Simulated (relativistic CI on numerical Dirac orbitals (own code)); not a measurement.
**Calculated levels, Db LV**

Calculated at this level of theory: Dirac-Coulomb-Breit CI, separate exchange-only KLI orbitals for each configuration, a model potential for QED, unscaled Slater integrals (own radial code, finite nucleus).

CI space (outside the closed core [Ar] 3d10): 4s2.4p6.4d10.4f5, 4s2.4p6.4d9.4f6, 4s2.4p6.4d10.4f4.5s, 4s2.4p5.4d10.4f6, 4s2.4p6.4d10.4f4.5p, 4s2.4p6.4d10.4f3.5s2, 4s.4p6.4d10.4f6, 4s2.4p6.4d10.4f3.5s.5p, 4s2.4p6.4d10.4f4.5d, 4s2.4p6.4d10.4f3.5p2, 4s2.4p6.4d10.4f3.5s.5d, 4p6.4d10.4f7, 4s2.4p5.4d10.4f4.5s2. Levels of other configurations are missing.

The lowest level is 4s2.4p6.4d10.4f5 4G°_5/2, with 35 % of that term; Hund's rules for 4s2.4p6.4d10.4f5 give 6H° with J = 5/2, of which the calculation keeps J, while another term leads.

```tsv
No.	Configuration	Term	J	E (cm⁻¹)	%	jj configuration (%)
1	4s2.4p6.4d10.4f5	4G°	5/2	0	35	4f5/2^5 (97)
2	4s2.4p6.4d10.4f5	4G°	7/2	200587	38	4f5/2^4 4f7/2 (97)
3	4s2.4p6.4d10.4f5	6H°	5/2	214237	31	4f5/2^4 4f7/2 (95)
4	4s2.4p6.4d10.4f5	4F°	3/2	222523	38	4f5/2^4 4f7/2 (98)
5	4s2.4p6.4d10.4f5	4D°	1/2	241433	36	4f5/2^4 4f7/2 (95)
6	4s2.4p6.4d10.4f5	2L°	15/2	246823	29	4f5/2^4 4f7/2 (98)
7	4s2.4p6.4d10.4f5	2H°	9/2	257142	23	4f5/2^4 4f7/2 (93)
8	4s2.4p6.4d10.4f5	4I°	11/2	270508	20	4f5/2^4 4f7/2 (95)
9	4s2.4p6.4d10.4f5	2K°	13/2	276502	23	4f5/2^4 4f7/2 (94)
10	4s2.4p6.4d10.4f5	2G°	7/2	294005	19	4f5/2^4 4f7/2 (87)
11	4s2.4p6.4d10.4f5	2G°	9/2	319442	17	4f5/2^4 4f7/2 (88)
12	4s2.4p6.4d10.4f5	2D°	5/2	339441	19	4f5/2^4 4f7/2 (91)
13	4s2.4p6.4d10.4f5	2H°	11/2	351011	24	4f5/2^4 4f7/2 (88)
14	4s2.4p6.4d10.4f5	4P°	3/2	362638	26	4f5/2^4 4f7/2 (95)
15	4s2.4p6.4d10.4f5	6H°	9/2	435409	38	4f5/2^3 4f7/2^2 (93)
16	4s2.4p6.4d10.4f5	6F°	5/2	446076	34	4f5/2^3 4f7/2^2 (96)
17	4s2.4p6.4d10.4f5	4M°	15/2	453447	35	4f5/2^3 4f7/2^2 (98)
18	4s2.4p6.4d10.4f5	4F°	3/2	458977	46	4f5/2^3 4f7/2^2 (97)
19	4s2.4p6.4d10.4f5	6H°	11/2	459513	40	4f5/2^3 4f7/2^2 (91)
20	4s2.4p6.4d10.4f5	2G°	7/2	459538	20	4f5/2^3 4f7/2^2 (87)
21	4s2.4p6.4d10.4f5	4D°	7/2	463152	26	4f5/2^4 4f7/2 (82)
22	4s2.4p6.4d10.4f5	2P°	1/2	463373	49	4f5/2^3 4f7/2^2 (94)
23	4s2.4p6.4d10.4f5	4L°	13/2	466762	31	4f5/2^3 4f7/2^2 (93)
24	4s2.4p6.4d10.4f5	4M°	17/2	470560	52	4f5/2^3 4f7/2^2 (99)
25	4s2.4p6.4d10.4f5	4F°	5/2	487286	18	4f5/2^3 4f7/2^2 (89)
26	4s2.4p6.4d10.4f5	4G°	7/2	491915	37	4f5/2^3 4f7/2^2 (93)
27	4s2.4p6.4d10.4f5	6F°	9/2	496607	27	4f5/2^3 4f7/2^2 (88)
28	4s2.4p6.4d10.4f5	4L°	15/2	501896	48	4f5/2^3 4f7/2^2 (97)
29	4s2.4p6.4d10.4f5	2N°	19/2	503451	37	4f5/2^3 4f7/2^2 (96)
30	4s2.4p6.4d10.4f5	2N°	21/2	503690	47	4f5/2^3 4f7/2^2 (99)
31	4s2.4p6.4d10.4f5	4H°	9/2	507288	34	4f5/2^3 4f7/2^2 (93)
32	4s2.4p6.4d10.4f5	4P°	3/2	507958	38	4f5/2^3 4f7/2^2 (95)
33	4s2.4p6.4d10.4f5	2M°	17/2	510787	52	4f5/2^3 4f7/2^2 (98)
34	4s2.4p6.4d10.4f5	2H°	11/2	513274	25	4f5/2^3 4f7/2^2 (95)
35	4s2.4p6.4d10.4f5	4K°	13/2	514132	33	4f5/2^3 4f7/2^2 (97)
36	4s2.4p6.4d10.4f5	2K°	13/2	520392	33	4f5/2^3 4f7/2^2 (97)
37	4s2.4p6.4d10.4f5	4I°	9/2	531284	22	4f5/2^3 4f7/2^2 (95)
38	4s2.4p6.4d10.4f5	6F°	11/2	532091	26	4f5/2^3 4f7/2^2 (82)
39	4s2.4p6.4d10.4f5	4G°	5/2	536158	38	4f5/2^3 4f7/2^2 (93)
40	4s2.4p6.4d10.4f5	2K°	15/2	546906	40	4f5/2^3 4f7/2^2 (97)
41	4s2.4p6.4d10.4f5	2F°	7/2	550641	24	4f5/2^3 4f7/2^2 (91)
42	4s2.4p6.4d10.4f5	4G°	5/2	557523	41	4f5/2^3 4f7/2^2 (95)
43	4s2.4p6.4d10.4f5	2H°	11/2	560674	36	4f5/2^3 4f7/2^2 (95)
44	4s2.4p6.4d10.4f5	4H°	7/2	568537	34	4f5/2^3 4f7/2^2 (95)
45	4s2.4p6.4d10.4f5	2D°	3/2	568585	29	4f5/2^3 4f7/2^2 (97)
46	4s2.4p6.4d10.4f5	2H°	11/2	576578	36	4f5/2^3 4f7/2^2 (95)
47	4s2.4p6.4d10.4f5	2G°	9/2	578653	26	4f5/2^3 4f7/2^2 (90)
48	4s2.4p6.4d10.4f5	2D°	5/2	581749	35	4f5/2^3 4f7/2^2 (97)
49	4s2.4p6.4d10.4f5	4G°	7/2	582982	27	4f5/2^3 4f7/2^2 (92)
50	4s2.4p6.4d10.4f5	2I°	13/2	584071	30	4f5/2^3 4f7/2^2 (95)
51	4s2.4p6.4d10.4f5	4P°	1/2	615903	49	4f5/2^3 4f7/2^2 (98)
52	4s2.4p6.4d10.4f5	4D°	3/2	620887	30	4f5/2^3 4f7/2^2 (91)
53	4s2.4p6.4d10.4f5	4I°	9/2	626719	21	4f5/2^3 4f7/2^2 (88)
54	4s2.4p6.4d10.4f5	6P°	7/2	631316	36	4f5/2^3 4f7/2^2 (82)
55	4s2.4p6.4d10.4f5	4I°	13/2	633971	26	4f5/2^3 4f7/2^2 (88)
56	4s2.4p6.4d10.4f5	4K°	17/2	650290	39	4f5/2^3 4f7/2^2 (90)
57	4s2.4p6.4d10.4f5	2H°	11/2	651203	26	4f5/2^3 4f7/2^2 (77)
58	4s2.4p6.4d10.4f5	2H°	9/2	667242	31	4f5/2^3 4f7/2^2 (90)
59	4s2.4p6.4d10.4f5	2K°	15/2	674164	22	4f5/2^2 4f7/2^3 (50)
60	4s2.4p6.4d10.4f5	2I°	13/2	687676	30	4f5/2^3 4f7/2^2 (49)
61	4s2.4p6.4d10.4f5	6H°	11/2	688157	25	4f5/2^2 4f7/2^3 (75)
62	4s2.4p6.4d10.4f5	2K°	15/2	690725	25	4f5/2^2 4f7/2^3 (61)
63	4s2.4p6.4d10.4f5	4D°	5/2	694235	27	4f5/2^3 4f7/2^2 (73)
64	4s2.4p6.4d10.4f5	2F°	7/2	696595	33	4f5/2^3 4f7/2^2 (73)
65	4s2.4p6.4d10.4f5	2H°	11/2	698228	31	4f5/2^3 4f7/2^2 (86)
66	4s2.4p6.4d10.4f5	4F°	9/2	698930	26	4f5/2^3 4f7/2^2 (86)
67	4s2.4p6.4d10.4f5	2K°	13/2	702947	30	4f5/2^3 4f7/2^2 (55)
68	4s2.4p6.4d10.4f5	4F°	5/2	706086	32	4f5/2^3 4f7/2^2 (55)
69	4s2.4p6.4d10.4f5	4H°	7/2	708018	24	4f5/2^2 4f7/2^3 (85)
70	4s2.4p6.4d10.4f5	4F°	5/2	710788	36	4f5/2^2 4f7/2^3 (58)
```

Energies count from the lowest computed level; ° marks odd parity. Filled j subshells are mostly left out of the jj labels.

The mean weight of the leading LS term, summed over parents, in these 70 levels is 32 %, and that of the leading jj configuration (from the same eigenvectors) 88 %, so jj coupling describes them better and the LS labels are nominal.

At this charge energies of transitions that change n are usually good to better than 1 %, and those within a shell (Δn = 0) to a few per cent.

LS names give the leading component of a level, which can be under half, so a name can repeat, a term be missing and a line seem to break the LS rules.

The run behind this took 8.7 s of wall time on one thread (processor not recorded).
